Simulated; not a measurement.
`C[SiH](O)BO` + CH₃NH₂ → `CN[SiH](C)O` + `BO`  (cleavage of the Si–B bond)

Isolated molecules relaxed with PBE0-D4/def2-TZVP; ΔE leaves out vibrations. CCSD(T)/CBS is the MP2 limit (def2-TZVPP, def2-QZVPP) plus CCSD(T) − MP2 in def2-TZVPP, frozen cores. This one scheme is used for every species. DFT in def2-TZVPP. B3LYP here is the variant with VWN-RPA as its local correlation; programs differ in this. One conformer a species, not always the lowest.

```json
{"level": "r2SCAN0-D4", "ΔE (kcal/mol)": "-24.9"}
{"level": "B3LYP", "ΔE (kcal/mol)": "-23.5"}
```

**Question.** What does CCSD(T)/CBS give? (Best estimate.)

**Answer.** The program gave: -24.8 kcal/mol. The listed levels differ from it by -0.1, 1.3 kcal/mol.

Largest T1 diagnostic among the species: 0.014.

From BLYP to BHLYP (50 % exact exchange), in def2-TZVPP and without D4, ΔE moves by −3.3 kcal/mol. Leaving LDA and LC-ωPBE aside and taking each functional with its dispersion term where it has one, the values, not all of them listed here, spread over 5.1 kcal/mol, from BHLYP-D4 to PBE-D4. LDA lies −2.7 kcal/mol from PBE without D4. At CCSD(T), def2-SVP lies +1.3 kcal/mol from the extrapolated value and def2-TZVPP +0.2 kcal/mol.

CCSD(T)/CBS has its own doubt, a few kJ/mol and more with outer-core shells, so smaller differences from it don't rank the levels.

Wall times of runs on species here (5 to 14 atoms): PBE-D4/def2-TZVPP single point (4 runs), 0.75 to 3.2 s each; CCSD(T)/def2-TZVPP single point (4 runs), 2.5 s to 5.6 min each. They ran on 2 to 4 threads of Arm Neoverse V1 or Arm Neoverse V2 (where recorded). Some hosts were shared, so the times are rough. The program was a development build.
